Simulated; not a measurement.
Reactions of `N[SiH](Cl)CCl`.

Program: an electronic-structure code. Geometries: PBE0-D4/def2-TZVP. ΔE: electronic, gas phase. CCSD(T)/CBS is the MP2 limit (def2-TZVPP, def2-QZVPP) plus CCSD(T) − MP2 in def2-TZVPP, frozen cores. This one scheme is used for every species. Each species was taken in one conformer, which may not be the lowest.

(1) Order these by ΔE at CCSD(T)/CBS, lowest first. (An estimate is asked.)
A. `N[SiH](Cl)CCl` + `C=C[SiH](N)Cl` → `N[Si@H](Cl)/C=C\[Si@@H](N)Cl` + `CCl`
B. `N[SiH](Cl)CCl` + `BO` → `N[SiH](Cl)BO` + `CCl`
C. `N[SiH](Cl)CCl` + `N[SiH3]` → `N[SiH](Cl)N[SiH3]` + `CCl`
D. `N[SiH](Cl)CCl` + `C=N` → `C=N[SiH](N)Cl` + `CCl`

Largest T1 diagnostic: 0.014, for `BO`.

Answers

(1) C (-0.85 eV), D (-0.52 eV), A (-0.01 eV), B (+0.24 eV).

Wall times of runs on species here: CCSD(T)/def2-TZVPP single point (10 runs), 2.5 s to 3.3 min each. They ran on 2 to 4 threads of various AMD EPYC and Arm Neoverse processors (where recorded), plus one NVIDIA H100 GPU for one of the runs. Some shared hosts and GPUs; development build.
